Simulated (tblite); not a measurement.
Parent: `[CH3:1][c:2]1[p:3][cH:4][s:5][c:6]1[CH3:7]`, C5H7PS.

Structures optimised with GFN2-xTB, isolated species. One conformer each, not checked by frequencies here.

```csv
coordinate of the parent,value
C1–C2,1.499 Å
C2–P3,1.779 Å
P3–C4,1.701 Å
C4–S5,1.713 Å
S5–C6,1.729 Å
C6–C7,1.492 Å
C2–C6,1.361 Å
C1–C2–P3,121.2°
C1–C2–C6,121.7°
P3–C2–C6,117.1°
C2–P3–C4,93.2°
P3–C4–S5,118.4°
C4–S5–C6,95.2°
S5–C6–C7,118.7°
C2–C6–S5,116.1°
C2–C6–C7,125.2°
```

Q: How does the shared frame change in `[CH3:1][CH2:2][c:3]1[s:4][cH:5][p:6][c:7]1[CH3:8]` with C1–C2–C3–S4 -85°, C6H9PS? Atoms pair as C1 = C8, C2 = C7, P3 = P6, C4 = C5, S5 = S4, C6 = C3, C7 = C2 (parent first).

A: 
```
  parent  relative  value in the relative  change
   C1–C2     C8–C7                1.501 Å  +0.002
   C2–P3     C7–P6                1.781 Å  +0.002
   P3–C4     P6–C5                1.701 Å   0.000
   C4–S5     C5–S4                1.712 Å  -0.001
   S5–C6     S4–C3                1.731 Å  +0.002
   C6–C7     C3–C2                1.496 Å  +0.004
   C2–C6     C7–C3                1.360 Å  -0.001
C1–C2–P3  C8–C7–P6                 120.2°    -1.0
C1–C2–C6  C8–C7–C3                 122.7°    +1.0
P3–C2–C6  P6–C7–C3                 117.0°    -0.1
C2–P3–C4  C7–P6–C5                  93.3°    +0.1
P3–C4–S5  P6–C5–S4                 118.3°    -0.1
C4–S5–C6  C5–S4–C3                  95.3°    +0.1
S5–C6–C7  S4–C3–C2                 117.4°    -1.3
C2–C6–S5  C7–C3–S4                 116.1°     0.0
C2–C6–C7  C7–C3–C2                 126.5°    +1.3
```

Of the parent's bonds, C6–C7 changes most (+0.004 Å). Bonds of the relative outside the shared frame: C1–C2 1.530 Å. Point group Cs → C1.

Q: How does the shared frame change in `[CH3:1][c:2]1[p:3][cH:4][s:5][c:6]1[CH:7]1[CH2:8][CH2:9]1` with S5–C6–C7–C8 34°, C7H9PS? Atoms pair as C1 = C1, C2 = C2, P3 = P3, C4 = C4, S5 = S5, C6 = C6 (parent first).

A: 
```
  parent  relative  value in the relative  change
   C1–C2     C1–C2                1.502 Å  +0.003
   C2–P3     C2–P3                1.779 Å   0.000
   P3–C4     P3–C4                1.700 Å  -0.001
   C4–S5     C4–S5                1.711 Å  -0.002
   S5–C6     S5–C6                1.735 Å  +0.006
   C2–C6     C2–C6                1.364 Å  +0.003
C1–C2–P3  C1–C2–P3                 119.7°    -1.5
C1–C2–C6  C1–C2–C6                 123.1°    +1.4
P3–C2–C6  P3–C2–C6                 117.2°    +0.1
C2–P3–C4  C2–P3–C4                  93.4°    +0.2
P3–C4–S5  P3–C4–S5                 118.4°     0.0
C4–S5–C6  C4–S5–C6                  95.4°    +0.2
C2–C6–S5  C2–C6–S5                 115.7°    -0.4
```

Of the parent's bonds, S5–C6 changes most (+0.006 Å). Bonds of the relative outside the shared frame: C6–C7 1.470, C7–C8 1.507, C8–C9 1.492, C7–C9 1.508 Å. Point group Cs → Cs.

Q: How does the shared frame change in `[CH2:1]=[CH:2][c:3]1[s:4][cH:5][p:6][c:7]1[CH3:8]` with C1–C2–C3–S4 4°, C6H7PS? Atoms pair as C1 = C8, C2 = C7, P3 = P6, C4 = C5, S5 = S4, C6 = C3, C7 = C2 (parent first).

A: 
```json
{"parent": "C1–C2", "relative": "C8–C7", "value in the relative": "1.500 Å", "change": "+0.001"}
{"parent": "C2–P3", "relative": "C7–P6", "value in the relative": "1.775 Å", "change": "-0.004"}
{"parent": "P3–C4", "relative": "P6–C5", "value in the relative": "1.703 Å", "change": "+0.002"}
{"parent": "C4–S5", "relative": "C5–S4", "value in the relative": "1.709 Å", "change": "-0.004"}
{"parent": "S5–C6", "relative": "S4–C3", "value in the relative": "1.738 Å", "change": "+0.009"}
{"parent": "C6–C7", "relative": "C3–C2", "value in the relative": "1.444 Å", "change": "-0.048"}
{"parent": "C2–C6", "relative": "C7–C3", "value in the relative": "1.372 Å", "change": "+0.011"}
{"parent": "C1–C2–P3", "relative": "C8–C7–P6", "value in the relative": "119.6°", "change": "-1.6"}
{"parent": "C1–C2–C6", "relative": "C8–C7–C3", "value in the relative": "123.0°", "change": "+1.3"}
{"parent": "P3–C2–C6", "relative": "P6–C7–C3", "value in the relative": "117.4°", "change": "+0.3"}
{"parent": "C2–P3–C4", "relative": "C7–P6–C5", "value in the relative": "93.2°", "change": "0.0"}
{"parent": "P3–C4–S5", "relative": "P6–C5–S4", "value in the relative": "118.7°", "change": "+0.3"}
{"parent": "C4–S5–C6", "relative": "C5–S4–C3", "value in the relative": "95.3°", "change": "+0.1"}
{"parent": "S5–C6–C7", "relative": "S4–C3–C2", "value in the relative": "119.1°", "change": "+0.4"}
{"parent": "C2–C6–S5", "relative": "C7–C3–S4", "value in the relative": "115.5°", "change": "-0.6"}
{"parent": "C2–C6–C7", "relative": "C7–C3–C2", "value in the relative": "125.4°", "change": "+0.2"}
```

Of the parent's bonds, C6–C7 changes most (-0.048 Å). Bonds of the relative outside the shared frame: C1=C2 1.329 Å.

These are computed values.

Run times: 3 of the runs behind this (GFN2-xTB geometry optimisation; inputs of 14 to 18 atoms) needed 0.54 to 1.1 s of wall time each, on one thread of Arm Neoverse V1 or Arm Neoverse V2. The hosts were shared with other jobs.
